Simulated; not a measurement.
[RuCp(C6H5iPr)]+ (C14H17Ru⁺), 32 atoms. Hardware: 2 threads of AMD EPYC 7R13 on a shared host and a share (18 GiB) of an NVIDIA H100 80GB HBM3.

In the def2 sets Ru takes a core potential; there is no spin–orbit coupling. Correlated methods freeze 14 core orbitals; core or outer-core shells of Ru are correlated, in sets that lack core-valence functions. Single mean-field runs in def2-TZVP are fitted with def2-universal-jkfit.

(1) How many basis functions does each of these runs have, and roughly what does it cost? r2SCAN-D4/def2-SVP, charge 1 singlet, relaxation, 17 steps; PBE0-D4/def2-TZVP, charge 1 singlet, energy, from earlier orbitals; PBE-D4/def2-TZVP, charge 1 singlet, energy and forces, from earlier orbitals; PBE-D4/def2-SVP, charge 1 singlet, energy, from earlier orbitals; PBE0-D4/def2-SVP, charge 1 singlet, energy, from earlier orbitals; HF/STO-3G, charge 1 singlet, energy; B3LYP-D4/def2-TZVP, charge 1 singlet, energy, from earlier orbitals; r2SCAN-D4/def2-TZVP, charge 1 singlet, energy, from earlier orbitals; CCSD(T)/def2-SVP, charge 1 singlet, energy, from earlier orbitals; MP2/def2-TZVP, charge 1 singlet, energy, from earlier orbitals.

Results:

(1) Other jobs shared the machine, so times can vary by a factor of up to 3.

```tsv
run	functions	fitting or Cholesky vectors	wall time	peak host memory (GiB)
HF/STO-3G, charge 1 singlet, energy	114	1601	1.6 s	0.77
PBE0-D4/def2-SVP, charge 1 singlet, energy, from earlier orbitals	312	3537	2.4 s	0.95
PBE-D4/def2-SVP, charge 1 singlet, energy, from earlier orbitals	312	3497	2.5 s	0.96
B3LYP-D4/def2-TZVP, charge 1 singlet, energy, from earlier orbitals	576	1611	3.1 s	0.98
PBE0-D4/def2-TZVP, charge 1 singlet, energy, from earlier orbitals	576	1611	3.2 s	0.98
r2SCAN-D4/def2-TZVP, charge 1 singlet, energy, from earlier orbitals	576	1611	3.8 s	1
PBE-D4/def2-TZVP, charge 1 singlet, energy and forces, from earlier orbitals	576	1611	3.9 s	1
MP2/def2-TZVP, charge 1 singlet, energy, from earlier orbitals	576	4001	5 s	1.2
CCSD(T)/def2-SVP, charge 1 singlet, energy, from earlier orbitals	312	3249	16 s	1.6
r2SCAN-D4/def2-SVP, charge 1 singlet, relaxation, 17 steps	312	3497	54 s	0.99
```
